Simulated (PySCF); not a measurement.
C3H4BF5O2.
SMILES with atom numbers: `[F:1][CH2:2][O:3][B:4]([F:5])[O:6][CH2:7][C:8]([F:9])([F:10])[F:11]` (hydrogens: H12, H13 on C2; H14, H15 on C7)

The calculation used PySCF 2.14.0, PBE0-D3(BJ)/def2-SVP geometry optimisation, gas phase.

Q: Give the optimised bond lengths and angles.

A: 
| bond | length (pm) |
| --- | --- |
| F1–C2 | 135.8 |
| C2–O3 | 138.3 |
| O3–B4 | 135.4 |
| B4–F5 | 132.4 |
| B4–O6 | 135.6 |
| O6–C7 | 139.5 |
| C7–C8 | 151.4 |
| C8–F9, C8–F10, C8–F11 | 133.3 |
| C2–H12, C2–H13 | 110.2 |
| C7–H14, C7–H15 | 110.0 |

Bonds in one row agree within 1 pm and their mean is given. A selection of angles:
| angle | degrees |
| --- | --- |
| F1–C2–O3 | 109.9 |
| F1–C2–H12 | 108.2 |
| F1–C2–H13 | 108.7 |
| O3–C2–H12 | 111.2 |
| O3–C2–H13 | 107.5 |
| H12–C2–H13 | 111.3 |
| C2–O3–B4 | 120.6 |
| O3–B4–F5 | 118.2 |
| O3–B4–O6 | 120.8 |
| F5–B4–O6 | 121.0 |
| B4–O6–C7 | 122.1 |
| O6–C7–C8 | 109.8 |
| O6–C7–H14 | 109.5 |
| O6–C7–H15 | 112.5 |
| C8–C7–H14 | 108.1 |
| H14–C7–H15 | 109.1 |
| C7–C8–F9 | 111.0 |
| C7–C8–F11 | 109.8 |
| F9–C8–F10 | 107.6 |

Torsions: F1–C2–O3–B4 79° (synclinal); C2–O3–B4–F5 -176° (antiperiplanar); O3–B4–O6–C7 174° (antiperiplanar); B4–O6–C7–C8 -101° (anticlinal); O6–C7–C8–F9 61° (synclinal). The mirror-image conformer, all signs reversed, is as good.

B4 (three-coordinate boron) is planar (angles 121.0°, 120.8° and 118.2°, sum 360.0°, 0.00 Å off the plane of its three neighbours). Of the pairs four or more bonds apart, F5···H15 is among the closest relative to their van der Waals radii: 2.38 Å, 89 % of the sum of Bondi's values. The 4 C–F bonds span 1.331 Å (C8–F10, drawn single) to 1.358 Å (F1–C2, drawn single), a spread of 0.027 Å. O6 (boron-bound oxygen) is bent (angle 122.1°).

Point group: C1 (no symmetry element, even within 0.4 Å). Whether it is a minimum is left open (no frequencies). The numbers are those of one conformer.

Timing: the PBE0-D3(BJ)/def2-SVP geometry optimisation behind this (15 atoms in its input) took 2.9 min on 2 threads of Intel Xeon Platinum 8259CL, with a peak memory of 0.77 GiB. The host was shared, so the time is rough.
